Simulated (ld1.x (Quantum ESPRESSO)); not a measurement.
# Pseudopotential generation for phosphorus: ultrasoft, PBE, scalar-relativistic.

phosphorus (P), ultrasoft, made with ld1.x (Quantum ESPRESSO) 7.5 (PBE, scalar-relativistic). Core [Ne], reference 3s1.5 3p3.5. Waves: 3s (bound): rcut 1.65, rcutus 1.85 bohr; 3s channel at 1.95 Ry: rcut 1.65, rcutus 1.85 bohr; 3p (bound): rcut 1.55, rcutus 1.90 bohr; 3p channel at 4.85 Ry: rcut 1.55, rcutus 1.90 bohr; 3d channel at 0.1 Ry: rcut 1.60, rcutus 1.95 bohr. Local part: all-electron potential smoothed inside 1.90 bohr (lloc = -1). Core correction: Bessel-smoothed model core inside 1.80 bohr. Augmentation charge: built from norm-conserving waves at rcut, not smoothed further.

All-electron outer shells of the reference configuration (PBE, scalar-relativistic, ld1.x):

```csv
shell,level (eV),outermost node (bohr),outermost maximum (bohr)
2s,-174.77,0.14,0.42
2p,-125.27,–,0.36
3s,-14.33,0.65,1.58
3p,-5.80,0.64,1.83
```

**Question.** Does this generation succeed?

**Answer.** No. ld1.x (Quantum ESPRESSO) 7.5 stopped with "find_q: problem finding q": no Bessel wave vectors were found that match the logarithmic derivative at the chosen radius.

Cost: the run behind this lasted 0.12 s of wall time on one thread (processor not recorded).
